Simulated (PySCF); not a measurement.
Bond length, frequency and bond energy of ThH by level of theory

State: doublet, about 0.1 electrons in the 5f shell (Mulliken). Set-up: PySCF, spin-free X2C with a Gaussian nucleus, basis sets Th ANO-RCC-VDZP, H ANO-RCC-VDZP. De refers to Th (6d2 7s2) + H in their high-spin ground configurations, without counterpoise correction. The functionals are run spin-unrestricted. A positive dipole means Th(−)H(+). Levels whose curve was spin-contaminated or gave no clean fit are not listed.

```csv
Level,Re (Å),ωe (cm⁻¹),De (eV),μ (D),"CPU s a point (SCF and correlation, without the integrals)"
ROHF,2.054,1542,n/a,-1.71,0.76
ROHF-MP2,1.993,1615,n/a,n/a,1.6
ROHF-SCS-MP2,2.006,1593,n/a,n/a,n/a
ROHF-CCSD,2.021,1547,2.81,n/a,n/a
ROHF-CCSD(T),2.021,1544,2.84,n/a,38
```

The bond length runs from 1.993 Å (ROHF-MP2) to 2.054 Å (ROHF).

Correlated steps freeze 34 core orbitals. Correlated levels converge slowly with the basis: in double zeta they bind strong bonds too weakly, by up to about 1 eV, and carry superposition errors of some tenths. Spin–orbit coupling is left out, which matters for elements this heavy, above all for dissociation energies. UHF is strongly spin-contaminated for ThH, so the ROHF reference used there is far from stable. The state is the lowest single determinant that the PBE0 search found; with open d or f shells the true ground state can be another one.

The whole job (state search and all levels along the bond) took about 16 min on 2 threads of Arm Neoverse V2 (shared host), peak memory 2.2 GiB.
